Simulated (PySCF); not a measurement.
A side-by-side comparison of computed properties.

First species: C4H5F3O.
SMILES: `CC(=O)CC(F)(F)F`

Second species: C₄H₅F₃O.
Geometry (GFN2-xTB, Å), atoms numbered from 1 in this order:
```
atom  x, y, z in Å
F1     2.471   -0.014    1.069
C2     1.607   -0.224    0.073
F3     2.019   -1.333   -0.570
F4     1.741    0.788   -0.790
C5     0.168   -0.393    0.562
C6    -0.873   -0.424   -0.563
C7    -1.344    0.906    0.037
O8    -0.366    0.812    1.084
H9     0.158   -1.214    1.287
H10   -1.583   -1.242   -0.495
H11   -0.464   -0.366   -1.568
H12   -1.179    1.788   -0.586
H13   -2.358    0.916    0.442
```

Levels: PBE0/def2-SVPD for dipole moment, HOMO energy, LUMO energy, HOMO–LUMO gap, static isotropic polarisability and electronic spatial extent ⟨r²⟩ about the centre of nuclear charge; TDDFT PBE0/def2-SVPD for lowest singlet excitation; TDA PBE0/def2-SVPD for lowest triplet excitation (Tamm–Dancoff); GFN2-xTB for rotational constant A and rotational constant C. Geometries: GFN2-xTB. Each structure is a single optimised conformer of the isolated species, non-relativistic unless stated. Electronic properties by PySCF.

Dipoles, sizes and rotational constants follow the conformer. The torsions of the flexible species, by atom-mapped SMILES:
- `[CH3:1][C:2](=[O:3])[CH2:4][C:5]([F:6])([F:7])[F:8]`: C1–C2–C4–C5 -44°, C2–C4–C5–F6 -47°
- `[F:1][C:2]([F:3])([F:4])[C@@H:5]1[CH2:6][CH2:7][O:8]1`: F1–C2–C5–C6 171°

Task: Which of the two has the higher HOMO–LUMO gap, and by how much?

Result: The second: 8.65 eV against 6.88 eV, a difference of 1.77 eV.

Task: Which has the higher T1 energy?

Result: The second: 6.80 eV against 3.88 eV, a difference of 2.92 eV.

Task: Which has the higher HOMO energy?

Result: The first: -7.95 eV against -8.07 eV, a difference of 0.12 eV.

Task: Which has the higher dipole moment?

Result: The second: 3.14 D against 1.84 D, a difference of 1.30 D.

Task: Which has the higher S1 energy?

Result: The second: 7.23 eV against 4.50 eV, a difference of 2.73 eV.

Task: Which of the two has the higher static isotropic polarisability, and by how much?

Result: The first: 53.6 au against 51.7 au, a difference of 1.9 au.

Task: Which has the higher LUMO energy?

Result: The second: 0.58 eV against -1.07 eV, a difference of 1.65 eV.

Task: Which of the two has the higher rotational constant A, and by how much?

Result: The second: 3.769 GHz against 3.623 GHz, a difference of 0.146 GHz.

On the first: No computed singlet falls in the visible range (750 to 380 nm, 1.65 to 3.26 eV); S1 lies 1.24 eV above its blue end. The dipole matches unit charges of opposite sign 0.38 Å apart (1 e·Å = 4.8032 D).

On the second: The vertical singlet–triplet gap S1 − T1 is 0.43 eV (TDDFT singlet less Tamm–Dancoff triplet; S1: HOMO→LUMO+1, weight 0.77; T1: HOMO→LUMO+1, weight 0.87).

Of two timed runs behind this (TDDFT PBE0/def2-SVPD; inputs of 13 atoms), the shorter needed 24 s of wall time and the longer 27 s, on one thread of Arm Neoverse V2. The hosts were shared with other jobs.
